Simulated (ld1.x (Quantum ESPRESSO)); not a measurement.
# Cutoff test, californium, TM

ld1.x (Quantum ESPRESSO) 7.5 input, shortened:

```
&input
   title='Cf', zed=98., rel=1, dft='PW91', iswitch=3,
   config='[Rn] 5f9 6d0 7s0 7p0'
 /
 &inputp
   pseudotype=2, tm=.true., lloc=2,
   nlcc=.false.
 /
4
6S  1  0   2.00   0.00  2.18  2.18  0.0
6P  2  1   6.00   0.00  2.12  2.12  0.0
5F  4  3   9.00   0.00  1.34  1.34  0.0
6D  3  2   0.00   0.00  3.04  3.04  0.0
 &test
   configts(1)='5f9 6s2 6p6 6d0 7s0 7p0'
 /
```

The pseudo-atom Hamiltonian at the reference potential is diagonalised in spherical Bessel functions j_l(qr) that vanish at 20 bohr, with q² up to the cutoff. All-electron valence levels (Ry): 6s -6.2393, 7s -1.7734, 6p -3.7854, 7p -1.2558, 5f -2.4203, 6d -1.7255.

Question: How do the lowest levels (Ry) of each channel move with the cutoff, and are there ghosts?

Answer:

```json
{"cutoff (Ry)": "8", "s #1": "-6.1800", "s #2": "-1.9364", "s #3": "-0.8578", "p #1": "-3.7240", "p #2": "-1.2448", "p #3": "-0.6109", "f #1": "-0.7311", "d #1": "-1.6880", "d #2": "-0.7120", "Σ f·Δε (mRy)": "15689.1"}
{"cutoff (Ry)": "12", "s #1": "-6.2013", "s #2": "-1.9670", "s #3": "-0.8808", "p #1": "-3.7592", "p #2": "-1.2724", "p #3": "-0.6211", "f #1": "-0.7502", "d #1": "-1.7231", "d #2": "-0.7255", "Σ f·Δε (mRy)": "15264.3"}
{"cutoff (Ry)": "21", "s #1": "-6.2365", "s #2": "-1.9681", "s #3": "-0.8844", "p #1": "-3.7764", "p #2": "-1.2749", "p #3": "-0.6221", "f #1": "-0.7664", "d #1": "-1.7255", "d #2": "-0.7276", "Σ f·Δε (mRy)": "14945.2"}
{"cutoff (Ry)": "30", "s #1": "-6.2372", "s #2": "-1.9682", "s #3": "-0.8844", "p #1": "-3.7844", "p #2": "-1.2757", "p #3": "-0.6223", "f #1": "-0.7906", "d #1": "-1.7255", "d #2": "-0.7276", "Σ f·Δε (mRy)": "14677.8"}
{"cutoff (Ry)": "45", "s #1": "-6.2393", "s #2": "-1.9682", "s #3": "-0.8845", "p #1": "-3.7851", "p #2": "-1.2757", "p #3": "-0.6223", "f #1": "-0.9482", "d #1": "-1.7255", "d #2": "-0.7276", "Σ f·Δε (mRy)": "13251.0"}
{"cutoff (Ry)": "55", "s #1": "-6.2393", "s #2": "-1.9682", "s #3": "-0.8845", "p #1": "-3.7854", "p #2": "-1.2758", "p #3": "-0.6223", "f #1": "-1.2347", "d #1": "-1.7255", "d #2": "-0.7276", "Σ f·Δε (mRy)": "10671.0"}
{"cutoff (Ry)": "70", "s #1": "-6.2393", "s #2": "-1.9682", "s #3": "-0.8845", "p #1": "-3.7854", "p #2": "-1.2758", "p #3": "-0.6223", "f #1": "-1.8177", "d #1": "-1.7255", "d #2": "-0.7276", "Σ f·Δε (mRy)": "5423.2"}
{"cutoff (Ry)": "100", "s #1": "-6.2393", "s #2": "-1.9682", "s #3": "-0.8845", "p #1": "-3.7854", "p #2": "-1.2758", "p #3": "-0.6223", "f #1": "-2.3500", "d #1": "-1.7255", "d #2": "-0.7276", "Σ f·Δε (mRy)": "633.0"}
{"cutoff (Ry)": "120", "s #1": "-6.2393", "s #2": "-1.9682", "s #3": "-0.8845", "p #1": "-3.7854", "p #2": "-1.2758", "p #3": "-0.6223", "f #1": "-2.4076", "d #1": "-1.7255", "d #2": "-0.7276", "Σ f·Δε (mRy)": "114.4"}
{"cutoff (Ry)": "180", "s #1": "-6.2393", "s #2": "-1.9682", "s #3": "-0.8845", "p #1": "-3.7854", "p #2": "-1.2758", "p #3": "-0.6223", "f #1": "-2.4202", "d #1": "-1.7255", "d #2": "-0.7276", "Σ f·Δε (mRy)": "1.0"}
{"cutoff (Ry)": "230", "s #1": "-6.2393", "s #2": "-1.9682", "s #3": "-0.8845", "p #1": "-3.7854", "p #2": "-1.2758", "p #3": "-0.6223", "f #1": "-2.4202", "d #1": "-1.7255", "d #2": "-0.7276", "Σ f·Δε (mRy)": "0.4"}
{"cutoff (Ry)": "400", "s #1": "-6.2393", "s #2": "-1.9682", "s #3": "-0.8845", "p #1": "-3.7854", "p #2": "-1.2758", "p #3": "-0.6223", "f #1": "-2.4203", "d #1": "-1.7255", "d #2": "-0.7276", "Σ f·Δε (mRy)": "0.0"}
```

Result: no extra level below or beside the all-electron valence levels (s, p, f, d tested); 10 mRy is reached at 160 Ry and 1 mRy at 180 Ry.

Its largest configuration-test error is +3260 meV.

The calculation behind this took 4.5 s of wall time on one thread (processor not recorded).
